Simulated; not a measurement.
Reactions of C₂H₉FSi₂, SMILES `C[SiH2]C[SiH2]F`.

Isolated molecules relaxed with PBE0-D4/def2-TZVP; ΔE leaves out vibrations. CCSD(T)/CBS adds triple-zeta CCSD(T) − MP2 to the extrapolated MP2 energy (def2 sets, frozen cores). This one scheme is used for every species, atoms too. Open shells (•) are unrestricted, without spin–orbit coupling. Spin–orbit coupling would lower the free atoms: a little for C, F, Si. One conformer a species, not always the lowest.

Question: Order these by ΔE at CCSD(T)/CBS, lowest first. (An estimate is asked.)
A. `C[SiH2]C[SiH2]F` + `NC(F)S` → `F[SiH2]C[SiH2]F` + `CC(N)S`
B. `C[SiH2]C[SiH2]F` + HCl → `F[SiH2]C[SiH2]Cl` + CH₄
C. `C[SiH2]C[SiH2]F` + `BNC` → `BN(C)[SiH2]C` + `C[SiH2]F`
D. `C[SiH2]C[SiH2]F` + H₂O → `C[SiH2]C[SiH2]O` + H–F
E. `C[SiH2]C[SiH2]F` + `O[SiH2]P[SiH3]` → `F[SiH2]P[SiH3]` + `C[SiH2]C[SiH2]O`
F. `C[SiH2]C[SiH2]F` → `F[SiH2]C[SiH3]` + `[CH2]` (triplet)
G. `C[SiH2]C[SiH2]F` → `[CH3]`• + `F[SiH2]C[SiH2]`•
H. `C[SiH2]C[SiH2]F` → 2 C• + F• + 9 H• + 2 Si•

Answer: A (-158.2 kJ/mol), B (-103.6 kJ/mol), C (-35.3 kJ/mol), E (+9.2 kJ/mol), D (+47.6 kJ/mol), G (+400.2 kJ/mol), F (+480.6 kJ/mol), H (+5045.8 kJ/mol).

Largest T1 diagnostic: 0.013, for `O[SiH2]P[SiH3]`.

Wall-clock times of runs on species here: PBE0-D4/def2-TZVP vibrational analysis (15 runs), 0.8 s to 3.6 min each. They ran on 2 to 4 threads of various AMD EPYC and Arm Neoverse processors (where recorded). Some shared hosts; development build.
